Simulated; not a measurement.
Species: PbCl (charge 0, doublet). SMILES: [Cl][Pb]
Geometry: optimised at B3LYP-D3(BJ)/def2-TZVP.

Wanted: atomisation energy, in kcal/mol. Set-up: LANL2DZ with its own core potentials from Na on; spin-orbit terms left out; 6-31G* and kin with 6d, 5d where marked; open shells spin-unrestricted; def2 sets with scalar-relativistic core potentials past Kr; atomisation electronic, to ground-state atoms. First-principles rows: single points at B3LYP-D3(BJ) geometries. The spin state of an ion or metal species was assumed, not searched.

```
species   coefficient  E at B3LYP/6-31G* with LANL2DZ past Ar, Eh  E at PBE/def2-TZVPD, Eh
--------  -----------  ---------------------------------------------------  --------------------------------
[Cl][Pb]           -1                                           -463.69765                        -652.97095
Cl atom            +1                                           -460.13624                        -459.95933
Pb atom            +1                                             -3.42792                        -192.86487
```

 1 Eh = 627.5095 kcal/mol.

**Question.** Work the quantity out at each level.

**Answer.** 
- B3LYP/6-31G* with LANL2DZ past Ar: the sum of coefficient times E is 0.13349 Eh, or 83.77 kcal/mol. Result: 83.8 kcal/mol.
- PBE/def2-TZVPD: the sum of coefficient times E is 0.14675 Eh, or 92.09 kcal/mol. Result: 92.1 kcal/mol.
